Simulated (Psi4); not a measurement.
C₄H₁₀N (SMILES [CH2]C(C)(C)N), doublet, at a GFN2-xTB geometry. Base run: M06-2X/3-21G run with Psi4.

Psi4 was given this input:
```
memory 2 GB

molecule mol {
0 2
C     0.678200   -0.416994    1.294449
C     0.028571   -0.029602    0.022372
C    -0.903296   -1.126644   -0.494356
C     1.055887    0.347415   -1.045975
N    -0.804985    1.171339    0.271043
H     0.132540   -0.985830    2.024308
H     1.565833    0.092558    1.620756
H    -1.632369   -1.396344    0.266433
H    -1.434332   -0.772163   -1.373367
H    -0.330245   -2.012169   -0.754741
H     0.545319    0.717297   -1.930749
H     1.720063    1.125976   -0.677463
H     1.653118   -0.519917   -1.313168
H    -1.511354    0.970993    0.971283
H    -0.229853    1.935175    0.610469
}

set {
  basis 3-21g
  reference uks
}

energy('m06-2x')
print_variables()
```

The base run was repeated with changes; each row names its change, and settings that it needs were set with it.

```tsv
change	ΔE vs base (µEh)	SCF cycles	grid points	basis functions
base	0.0	10	316152	65
guess = sadno	0.0	10	316152	65
dft_basis_tolerance = 1e-8	0.0	10	313276	65
dft_radial_points = 99	-11.0	10	415205	65
df_basis_scf = def2-universal-jkfit	0.0	10	316152	65
e_convergence = 1e-4	0.0	10	316152	65
dft_radial_points = 50	-654	10	213966	65
guess = modhuckel	0.0	10	316152	65
df_basis_scf = cc-pvtz-jkfit	81.3	10	316152	65
dft_radial_scheme = becke	-9.4	10	278898	65
diis_max_vecs = 3	0.0	13	316152	65
dft_radial_points = 35	52.6	10	150340	65
dft_radial_scheme = multiexp	-12.5	10	335927	65
```

Open shells are given as the SCF converged; they aren't shown to be the lowest states, and a large step between rows can be another state.
